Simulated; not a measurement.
Basis sets compared for GaMe2(NH2) (C₂H₈GaN). The state is a singlet with charge 0. Geometry B3LYP-D4/def2-SVP. The program on 2 threads of Arm Neoverse V1 on a shared host; times are rough, and most runs start from earlier orbitals.

```xyz
12

C    -1.811   -0.578    0.266
C     0.802    1.707   -0.354
Ga    0.095   -0.106    0.009
N     1.310   -1.467    0.115
H    -1.940   -1.644    0.512
H    -2.386   -0.362   -0.650
H    -2.254    0.022    1.078
H     1.892    1.699   -0.513
H     0.582    2.381    0.492
H     0.323    2.140   -1.248
H     1.074   -2.436    0.301
H     2.311   -1.354   -0.009
```

Binding counts from free atoms (C triplet, Ga doublet, N quartet, H doublet) in the same basis, without a counterpoise term.

```tsv
level	functions	energy (Eh)	HOMO (eV)	LUMO (eV)	binding per atom (eV)	wall time
PBE-D4/def2-SVP	114	-2059.8381	-5.44	-0.44	3.66	1.6 s
PBE0-D4/def2-SVP	114	-2059.9028	-6.81	0.35	3.62	2.1 s
```

Q: Estimate the rows for PBE-D4/def2-TZVP (with forces), PBE0-D4/def2-TZVP.

A: 
| level | functions | energy (Eh) | HOMO (eV) | LUMO (eV) | binding per atom (eV) | wall time |
| --- | --- | --- | --- | --- | --- | --- |
| PBE-D4/def2-TZVP (with forces) | 189 | -2060.2449 | -5.64 | -0.61 | 3.65 | 3.5 s |
| PBE0-D4/def2-TZVP | 189 | -2060.3037 | -6.98 | 0.19 | 3.60 | 4.1 s |
